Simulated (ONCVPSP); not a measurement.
## Scattering properties, ONCV potential for hydrogen (H)

```
Element                 : H
Generator               : ONCVPSP 4.0.1
Type                    : optimised norm-conserving Vanderbilt (ONCV)
Functional              : PBE
Relativity              : scalar-relativistic
Frozen core             : none
Valence charge          : 1
Reference configuration : 1s1
Partial waves           : 1s: rc 1.10 bohr, ncon 4, nbas 7, qcut 5.7 1/bohr, 1 projector; p scattering state at 0.21 Ha: rc 1.15 bohr, ncon 4, nbas 8, qcut 6.2 1/bohr, 2 projectors, debl 2.2 Ha
Local potential         : polynomial inside 1.00 bohr (lpopt 4, dvloc0 0 Ha)
Core correction         : none
```

The phase is arctan(r·R′/R) of the radial function R(r), unwrapped; energies in Ha, scanned from -2 to 5 Ha. A pole is an energy at which the radial function vanishes at the test radius. The pseudo phase is shifted by a multiple of π to meet the all-electron one at the reference energy, and phase errors are pseudo minus all-electron; the curves can meet again beyond the range given. Levels narrower than the energy grid can be missing from the lists of poles.

Task: For each channel, where are the poles, and over which energies does the pseudopotential scatter like the atom?

Result:

| channel | radius (bohr) | reference energy (Ha) | poles, all-electron | poles, pseudo | unbroken range about the reference energy with phases within 0.05 rad | phase error 1 Ha above the reference energy (rad) |
| --- | --- | --- | --- | --- | --- | --- |
| s | 1.12 | -0.24 | 1.92 | 1.95 | below 4.0 | +0.002 |
| p | 1.16 | 0.21 | none | none | the whole range | -0.000 |

Phases in the p channel:

```tsv
E (Ha)	all-electron	pseudo
-1.98	1.015	1.015
-1.80	0.990	0.990
-1.62	0.963	0.963
-1.44	0.932	0.932
-1.26	0.898	0.898
-1.08	0.859	0.859
-0.90	0.816	0.816
-0.72	0.766	0.766
-0.54	0.710	0.710
-0.36	0.645	0.645
-0.18	0.571	0.571
0.00	0.486	0.486
0.18	0.389	0.389
0.36	0.279	0.279
0.54	0.157	0.157
0.72	0.025	0.025
0.90	-0.114	-0.114
1.08	-0.255	-0.255
1.26	-0.392	-0.392
1.44	-0.521	-0.521
1.62	-0.640	-0.640
1.80	-0.746	-0.746
1.98	-0.840	-0.840
2.16	-0.923	-0.923
2.34	-0.995	-0.995
2.52	-1.058	-1.058
2.70	-1.113	-1.113
2.88	-1.161	-1.161
3.06	-1.205	-1.205
3.24	-1.243	-1.243
3.42	-1.278	-1.278
3.60	-1.309	-1.309
3.78	-1.337	-1.337
3.96	-1.363	-1.363
4.14	-1.386	-1.386
4.32	-1.408	-1.408
4.50	-1.429	-1.429
4.68	-1.448	-1.448
4.86	-1.466	-1.466
```

Cost: the ONCVPSP run behind this took 1.4 s on one thread (processor not recorded).
